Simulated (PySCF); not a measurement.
Polarisability and C₆ of At (astatine, neutral)

[Xe] 4f14 5d10 6s2 6p5, 2P determinant. Calculation: PySCF 2.14, in aug-cc-pVQZ-PP with one added diffuse shell each of s, p, d, f, g type with ECP60MDF (8s8p6d4f3g, 117 functions); a scalar-relativistic core potential. Coupled (time-dependent) response in atomic units; α is the mean over directions.

| method | mean α (bohr³) | α xx, yy, zz | C₆ (like pair) | S(−4) |
| --- | --- | --- | --- | --- |
| PBE0 | 40.16 | 36.10, 42.19, 42.19 | 493.0 | 333.2 |

S(−4) is the Cauchy moment in α(ω) = α(0) + S(−4) ω² + …

Reference α: 42 ± 4 bohr³ (recommended; Schwerdtfeger and Nagle, table of static dipole polarizabilities (2023 update)). Published C₆: 351.0 (Gould and Bucko (2016)).

Spin-orbit coupling is absent.

α(iu) at PBE0:

| u (hartree) | α(iu) (bohr³) |
| --- | --- |
| 0 | 40.16 |
| 0.0500 | 39.35 |
| 0.100 | 37.17 |
| 0.200 | 30.92 |
| 0.300 | 24.77 |
| 0.500 | 16.04 |
| 0.750 | 10.16 |
| 1.00 | 7.054 |
| 1.50 | 4.102 |
| 2.00 | 2.762 |
| 3.00 | 1.544 |
| 5.00 | 0.6909 |

A single London oscillator, α(iu) = α/(1 + u²/ω²), gives C₆ = (3/4) ω α². Matching the computed C₆ needs ω = 4 × 493.0 / (3 × 40.16²) = 0.408 hartree.

The components differ because the open shell of this determinant is not spherical; for a pure term their mean is the scalar polarisability.

Energies and moments cover only the electrons outside the core potential. Spin-orbit coupling, absent here, splits the open shell strongly.
